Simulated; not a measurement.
Consider the substitution at a C–Si bond: `CC(C)[Si]F` + `C[O][In]([OH])[OH]` → `C[O][In]([OH])[O]C(C)C` + `F[SiH]`.

Program: an electronic-structure code. Geometries: PBE0-D4/def2-TZVP. ΔE: electronic, gas phase. CCSD(T)/CBS is the MP2 limit (def2-TZVPP, def2-QZVPP) plus CCSD(T) − MP2 in def2-TZVPP, frozen cores. This one scheme is used for every species. Functionals use def2-TZVPP. B3LYP here is the variant with VWN-RPA as its local correlation; programs differ in this. def2 core potentials past Kr. For In outer-core shells are correlated without core-valence functions, which leaves a few kJ/mol of doubt a bond. Each species was taken in one conformer, which may not be the lowest.

| level | ΔE (kcal/mol) | difference from CCSD(T)/CBS |
| --- | --- | --- |
| PBE-D4 | 16.5 | 1.2 |
| r2SCAN-D4 | 15.9 | 0.6 |
| PBE0-D4 | 16.6 | 1.3 |
| B3LYP-D4 | 15.1 | -0.2 |
| ωB97X-V | 14.8 | -0.5 |
| ωB97M-V | 15.8 | 0.5 |
| B2PLYP | 15.8 | 0.5 |
| PBE | 17.0 | 1.7 |
| r2SCAN | 16.2 | 0.9 |
| PBE0 | 17.2 | 1.9 |
| B3LYP | 15.8 | 0.5 |
| HF/def2-TZVPP | 13.6 | -1.7 |
| MP2/def2-TZVPP | 16.5 | 1.2 |
| SCS-MP2/def2-TZVPP | 15.2 | -0.1 |
| CCSD/def2-TZVPP | 14.4 | -0.9 |
| CCSD(T)/def2-TZVPP | 14.3 | -1.0 |
| HF/def2-QZVPP | 13.6 | -1.7 |
| MP2/def2-QZVPP | 17.1 | 1.8 |
| SCS-MP2/def2-QZVPP | 15.8 | 0.5 |
| HF/CBS(def2) | 13.6 | -1.7 |
| MP2/CBS(def2) | 17.5 | 2.2 |
| CCSD/CBS(def2) | 15.4 | 0.1 |
| CCSD(T)/CBS | 15.3 | 0 |

Largest T1 diagnostic among the species: 0.017.

In def2-TZVPP, CCSD(T) changes the Hartree–Fock value by +0.7 kcal/mol (the triples alone add −0.1 kcal/mol) and MP2 changes it by +2.9 kcal/mol. The D4 term adds −0.8 kcal/mol with B3LYP and −0.6 kcal/mol with PBE0; it sums over pairs of atoms, weighted by their polarisabilities, and B3LYP, whose exchange is more repulsive, gets the larger term.

CCSD(T)/CBS has its own doubt, a few kJ/mol and more with outer-core shells, so smaller differences from it don't rank the levels.

Wall times of runs on species here (3 to 19 atoms): PBE-D4/def2-TZVPP single point (4 runs), 0.45 to 19 s each on 2 to 4 threads, plus one NVIDIA H100 GPU for one of the runs; PBE0-D4/def2-TZVP vibrational analysis (2 runs), 3.7 s to 2.7 min each on 2 to 4 threads. They ran on AMD EPYC 7R13 or Arm Neoverse V2 (where recorded). Some hosts and some GPUs were shared, and the program was a development build.
